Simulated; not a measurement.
Reactions of CH6FGeNS (`[CH3][Ge]([NH2])([F])[SH]`).

Computed with an electronic-structure code on PBE0-D4/def2-TZVP structures; ΔE is electronic, products minus reactants. CCSD(T)/CBS adds triple-zeta CCSD(T) − MP2 to the extrapolated MP2 energy (def2 sets, frozen cores). This one scheme is used for every species, atoms too. DFT in def2-TZVPP. B3LYP here is the variant with VWN-RPA as its local correlation; programs differ in this. Open shells (•) are unrestricted, without spin–orbit coupling. Spin–orbit coupling would lower the free atoms: a little for C, F, S; clearly for Ge. For Ge outer-core shells are correlated without core-valence functions, so the limit isn't a true one: a few kJ/mol of doubt a bond, and 10 to 20 or more in all where bonds break to atoms. Scalar relativity is left out up to krypton. Each species was taken in one conformer, which may not be the lowest.

```json
{"reaction": "`[CH3][Ge]([NH2])([F])[SH]` + H₂ → `[CH3][GeH]([NH2])[F]` + H₂S", "B3LYP-D4 (kcal/mol)": "7.1", "PBE-D4 (kcal/mol)": "8.1", "CCSD(T)/CBS(def2) (kcal/mol)": "7.2"}
{"reaction": "`[CH3][Ge]([NH2])([F])[SH]` + CH₃OH → `C[O][Ge]([CH3])([NH2])[F]` + H₂S", "B3LYP-D4 (kcal/mol)": "0.0", "PBE-D4 (kcal/mol)": "2.0", "CCSD(T)/CBS(def2) (kcal/mol)": "-0.1"}
{"reaction": "`[CH3][Ge]([NH2])([F])[SH]` + CH₃OH → `C[O][Ge]([CH3])([F])[SH]` + NH₃", "B3LYP-D4 (kcal/mol)": "-8.9", "PBE-D4 (kcal/mol)": "-8.4", "CCSD(T)/CBS(def2) (kcal/mol)": "-8.2"}
{"reaction": "`[CH3][Ge]([NH2])([F])[SH]` → C• + F• + Ge• + 6 H• + N• + S•", "B3LYP-D4 (kcal/mol)": "907.4", "PBE-D4 (kcal/mol)": "925.1", "CCSD(T)/CBS(def2) (kcal/mol)": "914.4"}
{"reaction": "`[CH3][Ge]([NH2])([F])[SH]` + HCl → `[CH3][Ge]([NH2])([F])[Cl]` + H₂S", "B3LYP-D4 (kcal/mol)": "-9.0", "PBE-D4 (kcal/mol)": "-8.0", "CCSD(T)/CBS(def2) (kcal/mol)": "-8.1"}
{"reaction": "`[CH3][Ge]([NH2])([F])[SH]` → `[NH2][Ge][F]` + CH₃SH", "B3LYP-D4 (kcal/mol)": "28.2", "PBE-D4 (kcal/mol)": "29.7", "CCSD(T)/CBS(def2) (kcal/mol)": "33.9"}
{"reaction": "`[CH3][Ge]([NH2])([F])[SH]` → `CF` + `[NH2][Ge][SH]`", "B3LYP-D4 (kcal/mol)": "41.5", "PBE-D4 (kcal/mol)": "42.4", "CCSD(T)/CBS(def2) (kcal/mol)": "48.2"}
{"reaction": "`[CH3][Ge]([NH2])([F])[SH]` + H₂O → `[CH3][Ge]([NH2])([OH])[F]` + H₂S", "B3LYP-D4 (kcal/mol)": "0.7", "PBE-D4 (kcal/mol)": "2.5", "CCSD(T)/CBS(def2) (kcal/mol)": "1.0"}
{"reaction": "`[CH3][Ge]([NH2])([F])[SH]` + H–F → `[CH3][Ge]([NH2])([F])[F]` + H₂S", "B3LYP-D4 (kcal/mol)": "-8.1", "PBE-D4 (kcal/mol)": "-6.0", "CCSD(T)/CBS(def2) (kcal/mol)": "-6.5"}
{"reaction": "`[CH3][Ge]([NH2])([F])[SH]` + H₂ → `[CH3][GeH]([NH2])[SH]` + H–F", "B3LYP-D4 (kcal/mol)": "15.7", "PBE-D4 (kcal/mol)": "14.6", "CCSD(T)/CBS(def2) (kcal/mol)": "14.0"}
```

Largest T1 diagnostic: 0.014, for `[NH2][Ge][F]`.

Wall-clock times of runs on species here (2 to 14 atoms): PBE0-D4/def2-TZVPP single point (19 runs), 0.05 to 13 s each on 2 to 4 threads, plus one NVIDIA H100 GPU for 2 of the runs; B3LYP-D4/def2-TZVPP single point (19 runs), 0.1 to 11 s each on 2 to 4 threads, plus one NVIDIA H100 GPU for 2 of the runs; CCSD(T)/def2-TZVPP single point (19 runs), 0.1 s to 7.9 min each on 2 to 4 threads, plus one NVIDIA H100 GPU for 3 of the runs; PBE0-D4/def2-TZVP relaxation (19 runs), 0.15 to 72 s each on 2 to 4 threads, plus one NVIDIA H100 GPU for 3 of the runs. They ran on various AMD EPYC, Arm Neoverse and Intel Xeon processors (where recorded). Some hosts and some GPUs were shared with other jobs. The program was a development build.
